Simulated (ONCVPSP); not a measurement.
# protactinium (Pa): variants of one ONCV potential

Base potential:

* Element: protactinium
* Generator: ONCVPSP 4.0.1
* Type: optimised norm-conserving Vanderbilt (ONCV)
* Functional: PW91
* Relativity: non-relativistic
* Frozen core: [Rn]
* Valence charge: 5
* Reference configuration: 5f2 6d1 7s2
* Partial waves: 7s: rc 4.00 bohr, ncon 5, nbas 10, qcut 1.5 1/bohr, 3 projectors, debl 1.9 Ha; p scattering state at 0.27 Ha: rc 4.20 bohr, ncon 4, nbas 8, qcut 2 1/bohr, 2 projectors, debl 2.4 Ha; 6d: rc 2.75 bohr, ncon 3, nbas 7, qcut 3.8 1/bohr, 2 projectors, debl 1.3 Ha; 5f: rc 1.45 bohr, ncon 4, nbas 8, qcut 9.9 1/bohr, 2 projectors, debl 1.6 Ha
* Local potential: polynomial inside 1.05 bohr (lpopt 3, dvloc0 0 Ha)
* Core correction: none

In the p channel the program set the typed energies aside and used 0.050, 2.450 Ha.

All-electron outer shells of the reference configuration (PW91, non-relativistic, ld1.x):

```
shell  level (eV)  outermost node (bohr)  outermost maximum (bohr)
   6p      -21.70                   0.95                      1.74
   5f       -8.51                   0.44                      1.04
   6d       -3.79                   1.09                      2.31
   7s       -3.44                   2.05                      4.11
```

Cutoffs, loose and tight: the cutoffs (Ha) at which the residual kinetic energy of the hardest occupied pseudo-wave falls to 1 and 0.1 mHa per electron. They do not see the model core or the augmentation charge, which bear on the density cutoff. Test errors are all-electron minus pseudo excitation energies from the reference, over the configurations 5f2 6d1 7s1; 5f2 6d1 7s0; 5f2 6d0 7s0; 5f2 6d1 7s0 7p2. A dash means not determined; rows that change the core or the reference have their own tests. The largest error is taken over the tests solved by every variant that gives reliable tests at all: 5f2 6d0 7s0; 5f2 6d1 7s0; 5f2 6d1 7s1.

A true bound ghost makes a file unfit for plane-wave use even where its test errors are small: the radial tests pick states by their node count and pass the ghost by.

```csv
change,outcome,"cutoff, loose","cutoff, tight",bound ghosts,GHOST(+) flags above zero,largest test error (meV)
base,"generated, projector energies reset by the program",43 Ha,50 Ha,"s, p","s, d",+634
d: rc 2,"generated, projector energies reset by the program",43 Ha,50 Ha,"s, p","s, d",+642
d: rc 2.18,"generated, projector energies reset by the program",43 Ha,50 Ha,"s, p","s, d",+642
d: rc 2.54,"generated, projector energies reset by the program",43 Ha,50 Ha,"s, p","s, d",+637
d: rc 2.92,"generated, projector energies reset by the program",43 Ha,50 Ha,"s, p","s, d",+634
d: rc 3.34,"generated, projector energies reset by the program",43 Ha,50 Ha,"s, p","s, d",+637
d: rc 3.68,"generated, projector energies reset by the program",43 Ha,50 Ha,"s, p","s, d",+645
d: rc 3.98,"generated, projector energies reset by the program",43 Ha,50 Ha,"s, p","s, d",+659
```

Reading the sweep of the d radius (base included, trends over the rows without a ghost): Bound ghosts are found at 2, 2.18, 2.54, 2.75, 2.92, 3.34, 3.68, 3.98 bohr. Every judged row has one, so this setting neither creates nor removes them.

Time and hardware: 8 timed runs behind this needed 11 to 13 s of wall time each (median 12 s), on one thread (processor not recorded).
